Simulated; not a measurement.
Rb V, configuration [Ar] 3d10 4s2 4p3.

Calculated with a radial shooting solver on a logarithmic mesh with Libxc functionals: scalar-relativistic Kohn-Sham, r2SCAN, spin-unpolarised, spherical densities, finite nucleus; meta-GGA in the generalised Kohn-Sham scheme; Fermi nuclear charge, rms radius 4.2036 fm.

Energy parts (hartree):
part                       energy
total                 -2977.02242
kinetic                3049.21711
electron-nucleus      -7111.90923
Hartree                1185.13655
exchange-correlation    -99.46685

Orbitals (lengths in bohr, moments of r in powers of bohr):
orbital  occ.  eigenvalue (hartree)       <r^4>
1s          2             -555.8355  0.00001237
2s          2             -76.32044    0.002397
2p          6             -67.79911    0.001734
3s          2             -13.13492      0.1389
3p          6             -10.36787      0.1626
3d         10              -5.80838      0.2284
4s          2              -2.92006       6.583
4p          3              -2.23718       10.24

The highest occupied level is 4p at -60.877 eV. The electron density at the nucleus is 5.577e+04 e/bohr^3 (large components only). Summed over all electrons, <r^2> = 18.07 bohr^2, which gives a Langevin (diamagnetic) susceptibility term of -14.3 x 10^-6 cm^3/mol. The density falls to 0.001 e/bohr^3 at r = 3.02 bohr.

Run time: the calculation behind this needed 0.09 s of wall time on one thread (processor not recorded).
